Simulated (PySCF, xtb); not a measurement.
C2H10OSi3, SMILES O=C[Si@H]([SiH3])C[SiH3].

GFN2-xTB (xtb) at its own geometry gives an orbital gap of 2.37 eV and a dipole moment of 2.46 D.

The structure is a stationary point at B3LYP-D3(BJ)/def2-SVP. The structure was generated by enumeration; whether it is a known compound was not checked. The values are those of a single conformer.

**Question.** What does HF/def2-TZVP (PySCF) give? (An estimate is asked for; the answer gives what the named calculation found.)

**Answer.** gap 12.53 eV (levels -10.37 and 2.16 eV), dipole 2.02 D.
